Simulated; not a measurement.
Es68+, configuration [Ar] 3d10 4s2 4p1. Calculated with a radial shooting solver on a logarithmic mesh with Libxc functionals: Dirac Kohn-Sham, LB94 model potential, spin-unpolarised, spherical densities, finite nucleus; open shells fill j = l - 1/2 first; Fermi nuclear charge, rms radius 5.85 fm (estimated from 0.836 A^(1/3) + 0.57 fm).

Unscreened Slater integrals over Kohn-Sham orbitals (hartree). Large and small components are both included. Empty in this configuration: 4p3/2.

integral           value
F0(4p1/2,4p1/2)   3.6018
F0(4p1/2,4s1/2)   3.5524
G1(4p1/2,4s1/2)   2.3140
F0(4p1/2,3d5/2)   4.4564
G3(4p1/2,3d5/2)  0.47122
F0(4p1/2,3d3/2)   4.5016
G1(4p1/2,3d3/2)  0.46145
F0(4p1/2,4p3/2)   3.4072
G2(4p1/2,4p3/2)   1.6027
F0(4s1/2,4s1/2)   3.5097
F0(4s1/2,3d5/2)   4.3508
G2(4s1/2,3d5/2)  0.44461
F0(4s1/2,3d3/2)   4.3908
G2(4s1/2,3d3/2)  0.43315
F0(4s1/2,4p3/2)   3.3698
G1(4s1/2,4p3/2)   2.1689
F0(3d5/2,3d5/2)   7.2633
F2(3d5/2,3d5/2)   3.7423
F4(3d5/2,3d5/2)   2.4177
F0(3d5/2,3d3/2)   7.4208
F2(3d5/2,3d3/2)   3.7874
G2(3d5/2,3d3/2)   3.6512
G4(3d5/2,3d3/2)   2.3567
F0(3d5/2,4p3/2)   4.1113
F2(3d5/2,4p3/2)   1.2278
G1(3d5/2,4p3/2)  0.38965
G3(3d5/2,4p3/2)  0.40014
F0(3d3/2,3d3/2)   7.5939
F2(3d3/2,3d3/2)   3.8505
F0(3d3/2,4p3/2)   4.1494
F2(3d3/2,4p3/2)   1.1954
G1(3d3/2,4p3/2)  0.38838
G3(3d3/2,4p3/2)  0.38876
F0(4p3/2,4p3/2)   3.2528
F2(4p3/2,4p3/2)   1.6626

The run behind this needed 0.11 s of wall time on one thread (processor not recorded).
